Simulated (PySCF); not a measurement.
A species of formula C8H15P has this rotational fingerprint, computed with PBE0/pcSseg-1 in PySCF (dipole) on a GFN2-xTB geometry, gas phase:

```
Rotational constants : A = 2579, B = 870.0, C = 774.8 MHz
Dipole components    : |μa| = 1.63 D, |μb| = 1.10 D, |μc| = 0.40 D
Inertial defect      : -124.55 u·Å²
κ                    : -0.89
```

Question: Which candidate fits, each taken in the one conformer that was computed?
A. `[CH3:1][C:2]([CH3:3])([CH3:4])[C:5]1=[CH:6][PH:7][CH2:8][CH2:9]1` with C5–C6–P7–C8 -13°, C6–P7–C8–C9 23°, P7–C8–C9–C5 -28°, C2–C5–C9–C8 -161°
B. `[P@]12(C[C@H](CC2)CC1)=CC`
C. `[CH3:1][CH2:2][C:3]1=[C:4]([CH3:5])[CH2:6][P:7]([CH3:8])[CH2:9]1` with C1–C2–C3–C4 -89°, C3–C4–C6–P7 -17°, C4–C6–P7–C8 -76°, C6–P7–C9–C3 -20°, C2–C3–C9–P7 -164°
D. `CC#CP(C)C(C)(C)C`

Answer: A. It is CC(C)(C)C1=CPCC1, an asymmetric top, point group C1. The candidates at the same level (rigid rotor, commonest isotopes):

```csv
SMILES,A (MHz),B (MHz),C (MHz),μa (D),μb (D),μc (D),Δ (u·Å²),point group,rotor
CC(C)(C)C1=CPCC1,2579,870.0,774.8,1.63,1.10,0.40,-124.55,C1,asymmetric top
CC#CP(C)C(C)(C)C,1980,881.6,750.2,0.65,0.58,1.35,-154.77,C1,asymmetric top
CCC1=C(C)CP(C)C1,1866,1080,873.6,1.50,0.28,0.66,-160.29,C1,asymmetric top
CC=[P@]12CC[C@H](CC1)C2,2532,1096,999.7,2.90,0.96,0.39,-155.09,C1,asymmetric top
```

`CC=[P@]12CC[C@H](CC1)C2` has C 29 % too high; `CC#CP(C)C(C)(C)C` has A 23 % too low; `CCC1=C(C)CP(C)C1` has A 28 % too low. No structure here is proved a minimum.

Cost: 4 timed runs behind this (PBE0/pcSseg-1 NMR shielding; inputs of 24 atoms) needed 52 s to 2.5 min of wall time each, on one thread of Arm Neoverse N1 or Arm Neoverse V1 (where recorded). Some hosts were shared with other jobs.
